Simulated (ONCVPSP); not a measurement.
## Logarithmic derivatives: Si, ONCV

| Property | Result |
| --- | --- |
| Element | Si |
| Generator | ONCVPSP 4.0.1 |
| Type | optimised norm-conserving Vanderbilt (ONCV) |
| Functional | PBE |
| Relativity | scalar-relativistic |
| Frozen core | [Ne] |
| Valence charge | 4 |
| Reference configuration | 3s2 3p1.75 (charge +0.25) |
| Partial waves | 3s: rc 1.85 bohr, ncon 4, nbas 9, qcut 3.9 1/bohr, 2 projectors, debl 3.4 Ha; 3p: rc 2.20 bohr, ncon 4, nbas 7, qcut 3.7 1/bohr, 3 projectors, debl 3.1 Ha; d scattering state at 0.02 Ha: rc 1.75 bohr, ncon 4, nbas 8, qcut 5.9 1/bohr, 1 projector |
| Local potential | polynomial inside 1.35 bohr (lpopt 3, dvloc0 3 Ha) |
| Core correction | Teter function, fcfact 6, rcfact 1.05 |

The phase is arctan(r·R′/R) of the radial function R(r), unwrapped; energies in Ha, scanned from -2 to 5 Ha. A pole is an energy at which the radial function vanishes at the test radius. The pseudo phase is shifted by a multiple of π to meet the all-electron one at the reference energy, and phase errors are pseudo minus all-electron; the curves can meet again beyond the range given. Levels narrower than the energy grid can be missing from the lists of poles.

| channel | radius (bohr) | reference energy (Ha) | poles, all-electron | poles, pseudo | unbroken range about the reference energy with phases within 0.05 rad | phase error 1 Ha above the reference energy (rad) |
| --- | --- | --- | --- | --- | --- | --- |
| s | 1.88 | -0.47 | 1.33 | 1.32 | below 3.9 | -0.001 |
| p | 2.23 | -0.21 | 0.90 | 0.90 | the whole range | -0.000 |
| d | 1.78 | 0.02 | 2.27 | 2.39 | below 3.1 | +0.006 |

Phases in the d channel:

```csv
E (Ha),all-electron,pseudo
-1.98,1.193,1.194
-1.62,1.144,1.145
-1.26,1.073,1.074
-0.90,0.966,0.967
-0.54,0.786,0.786
-0.18,0.450,0.450
0.18,-0.139,-0.139
0.54,-0.748,-0.745
0.90,-1.107,-1.102
1.26,-1.304,-1.296
1.62,-1.425,-1.415
1.98,-1.512,-1.498
2.34,-1.583,-1.562
2.70,-1.651,-1.619
3.06,-1.725,-1.675
3.42,-1.822,-1.737
3.78,-1.979,-1.814
4.14,-2.310,-1.923
4.50,-3.113,-2.107
4.86,-3.928,-2.478
```

Cost: the ONCVPSP run behind this took 2.4 s of wall time on one thread (processor not recorded).
